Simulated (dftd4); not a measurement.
C2H5, charge +1, singlet, at a GFN2-xTB geometry (a state made from the parent by changing its charge); D4 for blyp (dftd4).

dftd4 was given this input:
```
$ dftd4 mol.xyz --func blyp --charge 1 --json dftd4.json --noedisp --grad

# file mol.xyz
7

C      0.73149949    -0.11379721    -0.00501534
C     -0.63067040     0.14198877    -0.00022929
H      1.47429024     0.67438726    -0.10389260
H      1.12056285    -1.12450943     0.09092181
H     -1.11179911    -0.36768008     0.86634101
H     -0.93972155     1.18105279    -0.10094890
H     -1.14830696    -0.53239995    -0.72095357
```

It wrote (shortened):

```
                    ____  _____ _____     ____  _  _
      -------------|  _ \|  ___|_   _|---|  _ \| || |------------
     |             | | | | |_    | | ___ | | | | || |_           |
     |             | |_| |  _|   | ||___|| |_| |__   _|          |
     |             |____/|_|     |_|     |____/   |_|            |
     |             ===================================           |
     |            E. Caldeweyher, S. Ehlert & S. Grimme          |
     |          Mulliken Center for Theoretical Chemistry        |
     |                    University of Bonn                     |
      -----------------------------------------------------------

Rational (Becke-Johnson) damping: blyp-D4-ATM
---------------------
  s6         1.0000
  s8         2.3408
  s9         1.0000
  a1         0.4449
  a2         4.0933
 alp        16.0000
--------------------

Dispersion energy:      -3.7538018909252E-03 Eh

Gradient norm:           1.3297337269273E-04 Eh/a0
--------------------------------------------------
     #    Z           dE/dx      dE/dy      dE/dz
--------------------------------------------------
     1    6 C     5.913E-05 -1.137E-05 -1.799E-07
     2    6 C    -6.909E-05 -4.717E-06  2.079E-06
     3    1 H     4.971E-05  1.208E-05 -2.397E-06
     4    1 H     4.504E-05 -2.206E-05  1.253E-06
     5    1 H    -2.917E-05  2.808E-06  2.361E-05
     6    1 H    -2.538E-05  2.522E-05 -2.033E-06
     7    1 H    -3.023E-05 -1.960E-06 -2.234E-05
--------------------------------------------------

Virial:
--------------------------------------------------
      component           x          y          z
--------------------------------------------------
          x       5.699E-04 -6.958E-05 -4.284E-06
          y      -6.958E-05  1.198E-04 -3.594E-06
          z      -4.284E-06 -3.594E-06  7.017E-05
--------------------------------------------------

[Info] Dispersion results written to 'dftd4.txt'
[Info] JSON dump of results written to 'dftd4.json'
```
